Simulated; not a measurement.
`O[SiH2]I` + `CB(O)C=O` → `CB(O)[SiH2]I` + `O=CO`  (formal exchange of groups at the Si–O bond)

Isolated molecules relaxed with PBE0-D4/def2-TZVP; ΔE leaves out vibrations. CCSD(T)/CBS is the MP2 limit (def2-TZVPP, def2-QZVPP) plus CCSD(T) − MP2 in def2-TZVPP, frozen cores. This one scheme is used for every species. DFT in def2-TZVPP. B3LYP here is the variant with VWN-RPA as its local correlation; programs differ in this. Elements past krypton have def2 core potentials. For I outer-core shells are correlated without core-valence functions, which leaves a few kJ/mol of doubt a bond. One conformer a species, not always the lowest.

Question: Is it downhill or uphill in electronic energy at CCSD(T)/CBS, and by how much? (An estimate is asked.)

Answer: the program gave: Uphill: ΔE = +86.2 kJ/mol.

Question: What do these levels give: PBE-D4, r2SCAN-D4, ωB97X-V, PBE, r2SCAN, B3LYP, SCS-MP2/def2-TZVPP, CCSD/def2-TZVPP, CCSD(T)/def2-TZVPP, HF/def2-QZVPP, MP2/def2-QZVPP, CCSD/CBS(def2)? (Estimate.)

Answer: the program gave: PBE-D4 53.8, r2SCAN-D4 68.5, ωB97X-V 74.5, PBE 56.3, r2SCAN 69.5, B3LYP 79.4, SCS-MP2/def2-TZVPP 89.3, CCSD/def2-TZVPP 85.5, CCSD(T)/def2-TZVPP 81.8, HF/def2-QZVPP 94.5, MP2/def2-QZVPP 89.1, CCSD/CBS(def2) 89.9 kJ/mol.

Largest T1 diagnostic among the species: 0.016.

From PBE to PBE0 (25 % exact exchange), in def2-TZVPP and without D4, ΔE moves by +7.5 kJ/mol. The D4 term adds −4.0 kJ/mol with B3LYP and −2.6 kJ/mol with PBE0; it sums over pairs of atoms, weighted by their polarisabilities, and B3LYP, whose exchange is more repulsive, gets the larger term.

Wall times of runs on species here (5 to 11 atoms): PBE-D4/def2-TZVPP single point (4 runs), 1.4 to 12 s each on 2 to 4 threads; wB97X-V/def2-TZVPP single point (4 runs), 3.2 to 16 s each on 2 to 4 threads; PBE0-D4/def2-TZVP relaxation (4 runs), 11 s to 1.9 min each on 2 to 4 threads; CCSD(T)/def2-QZVPP single point, 8 min on 2 threads. They ran on various AMD EPYC, Arm Neoverse and Intel Xeon processors. The hosts were shared, so the times are rough. The program was a development build.
